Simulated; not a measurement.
Basis sets compared for C₁₃H₃₀Si₁₃, a nanocrystal cut from zinc blende SiC (hydrogen-capped). Charge 0, multiplicity 1. Geometry PBE-D4/def2-SVP. The program on 2 threads of AMD EPYC 7R13 on a shared host and a share (18 GiB) of an NVIDIA H100 80GB HBM3; times are rough, and most runs start from earlier orbitals.

Cartesian coordinates in Å:
```
Si 1.6194 1.4825 -0.9174
Si -0.5969 1.0188 -3.0591
Si 2.1284 -0.5080 -3.2667
Si 1.7346 -1.5874 -0.3649
Si -0.4813 -2.0606 -2.5049
Si -1.0879 3.0120 -0.7048
Si 1.1479 3.4748 1.4377
Si 1.2441 0.4044 1.9879
Si -1.4644 1.9306 2.2091
Si -0.9641 -0.0628 -0.1479
Si -0.8571 -3.1394 0.4023
Si -1.3492 -1.1415 2.7620
Si 1.3781 -2.6637 2.5426
C 1.2787 1.1080 -2.7517
C 0.7857 3.1090 -0.3882
C -1.4076 2.6497 -2.5367
C 0.9235 0.0602 0.1418
C -1.2673 -0.4069 -1.9970
C 1.3915 -1.9008 -2.2102
C 1.0143 -2.9838 0.7084
C -1.1782 -3.4618 -1.4369
C -1.7595 1.5911 0.3630
C 0.4179 2.0526 2.4593
C 0.5336 -1.0318 3.0144
C -2.1547 0.5035 3.2466
C -1.6440 -1.4884 0.9172
H 3.1105 1.5897 -0.6973
H -0.8644 0.7433 -4.5208
H 3.6189 -0.4127 -3.0479
H 1.8968 -0.7807 -4.7335
H 3.2265 -1.5028 -0.1408
H -0.7490 -2.3315 -3.9675
H -1.7437 4.3132 -0.3035
H 2.6358 3.5800 1.6689
H 0.5265 4.7891 1.8453
H 2.7323 0.5038 2.2296
H -2.1198 3.2336 2.6051
H -1.4218 -4.2634 1.2400
H -1.9134 -2.2690 3.5954
H 2.8666 -2.5735 2.7766
H 0.8485 -3.7954 3.3902
H 1.7020 1.9411 -3.3584
H 1.2115 3.9321 -1.0068
H -1.0106 3.4818 -3.1585
H -2.5031 2.5980 -2.7216
H -2.3688 -0.4767 -2.1549
H 1.8822 -2.8599 -2.4944
H 1.5068 -3.9376 0.4095
H -0.7137 -4.4272 -1.7351
H -2.2720 -3.5576 -1.6139
H -2.8580 1.5090 0.1908
H 0.6243 2.2464 3.5369
H 0.7393 -0.8227 4.0893
H -1.9768 0.7044 4.3258
H -3.2557 0.4365 3.1043
H -2.7432 -1.5513 0.7415
```

Single mean-field runs in def2-SVP, def2-mTZVP are fitted with def2-universal-jkfit.

Binding counts from free atoms (Si triplet, C triplet, H doublet) in the same basis, without a counterpoise term.

```
             level  functions  energy (Eh)  HOMO (eV)  LUMO (eV)  binding per atom (eV)  wall time
          HF/6-31G        346   -4265.3024      -9.69       3.29                   2.81      9.5 s
       HF/def2-SVP        566   -4264.7111     -10.05       3.12                   3.18       10 s
r2SCAN-D4/def2-SVP        566   -4275.1789      -6.42      -0.87                   4.27      8.5 s
```

Q: Estimate the rows for r2SCAN-D4/def2-mTZVP.

A: 
```tsv
level	functions	energy (Eh)	HOMO (eV)	LUMO (eV)	binding per atom (eV)	wall time
r2SCAN-D4/def2-mTZVP	623	-4276.8767	-6.45	-1.01	4.20	13 s
```
